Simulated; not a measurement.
The geometry has C3v symmetry (within 0.05 Å) and had no frequency check at the DFT level, so a distortion to lower symmetry isn't ruled out.

As7Ga7H20 nanodot (charge 0, multiplicity 1)

Computed with PBE0-D3(BJ)/def2-SVP // PBE-D3(BJ)/def2-SVP.

| Property | Value |
|---|---|
| HOMO | -6.79 eV |
| dipole moment | 11.41 D |
| LUMO | -1.44 eV |
| HOMO–LUMO gap | 5.35 eV |
| vertical ionisation energy (Delta-SCF) | 8.06 eV |
| total energy | -29130.1927 Ha |

Bonded distances (Å): As1–Ga2 2.458, As1–Ga3 2.458, As1–Ga7 2.565, As1–H15 1.529, Ga2–As4 2.458, Ga2–As11 2.551, Ga2–H16 1.576, Ga3–As5 2.458, Ga3–As12 2.551, Ga3–H17 1.576, As4–Ga6 2.458, As4–Ga9 2.565, As4–H18 1.529, As5–Ga6 2.458, As5–Ga10 2.565, As5–H19 1.529, Ga6–As14 2.551, Ga6–H20 1.576, Ga7–As8 2.496, Ga7–H21 1.581, Ga7–H22 1.581, As8–Ga9 2.496, As8–Ga10 2.496, As8–H23 1.530, Ga9–H24 1.581, Ga9–H25 1.581, Ga10–H26 1.581, Ga10–H27 1.581, As11–Ga13 2.486, As11–H28 1.527, As11–H29 1.527, As12–Ga13 2.486, As12–H30 1.527, As12–H31 1.527, Ga13–As14 2.486, Ga13–H32 1.573, As14–H33 1.527, As14–H34 1.527. Bond angles (°): Ga2–As1–Ga3 115.8, Ga2–As1–Ga7 110.7, Ga2–As1–H15 104.7, Ga3–As1–Ga7 110.7, Ga3–As1–H15 104.7, Ga7–As1–H15 109.7, As1–Ga2–As4 104.5, As1–Ga2–As11 106.0, As1–Ga2–H16 117.1, As4–Ga2–As11 106.0, As4–Ga2–H16 117.1, As11–Ga2–H16 105.1, As1–Ga3–As5 104.5, As1–Ga3–As12 106.0, As1–Ga3–H17 117.1, As5–Ga3–As12 106.0, As5–Ga3–H17 117.1, As12–Ga3–H17 105.1, Ga2–As4–Ga6 115.8, Ga2–As4–Ga9 110.7, Ga2–As4–H18 104.7, Ga6–As4–Ga9 110.7, Ga6–As4–H18 104.7, Ga9–As4–H18 109.7, Ga3–As5–Ga6 115.8, Ga3–As5–Ga10 110.7, Ga3–As5–H19 104.7, Ga6–As5–Ga10 110.7, Ga6–As5–H19 104.7, Ga10–As5–H19 109.7, As4–Ga6–As5 104.5, As4–Ga6–As14 106.0, As4–Ga6–H20 117.1, As5–Ga6–As14 106.0, As5–Ga6–H20 117.1, As14–Ga6–H20 105.1, As1–Ga7–As8 96.5, As1–Ga7–H21 104.2, As1–Ga7–H22 104.2, As8–Ga7–H21 111.3, As8–Ga7–H22 111.3, H21–Ga7–H22 124.7, Ga7–As8–Ga9 116.4, Ga7–As8–Ga10 116.4, Ga7–As8–H23 101.1, Ga9–As8–Ga10 116.4, Ga9–As8–H23 101.1, Ga10–As8–H23 101.1, As4–Ga9–As8 96.5, As4–Ga9–H24 104.2, As4–Ga9–H25 104.2, As8–Ga9–H24 111.3, As8–Ga9–H25 111.3, H24–Ga9–H25 124.7, As5–Ga10–As8 96.5, As5–Ga10–H26 104.2, As5–Ga10–H27 104.2, As8–Ga10–H26 111.3, As8–Ga10–H27 111.3, H26–Ga10–H27 124.7, Ga2–As11–Ga13 123.0, Ga2–As11–H28 111.3, Ga2–As11–H29 111.3, Ga13–As11–H28 105.6, Ga13–As11–H29 105.6, H28–As11–H29 96.6, Ga3–As12–Ga13 123.0, Ga3–As12–H30 111.3, Ga3–As12–H31 111.3, Ga13–As12–H30 105.6, Ga13–As12–H31 105.6, H30–As12–H31 96.6, As11–Ga13–As12 99.5, As11–Ga13–As14 99.5, As11–Ga13–H32 118.2, As12–Ga13–As14 99.5, As12–Ga13–H32 118.2, As14–Ga13–H32 118.2, Ga6–As14–Ga13 123.0, Ga6–As14–H33 111.3, Ga6–As14–H34 111.3, Ga13–As14–H33 105.6, Ga13–As14–H34 105.6, H33–As14–H34 96.6.
Charge 0, spin multiplicity 1.
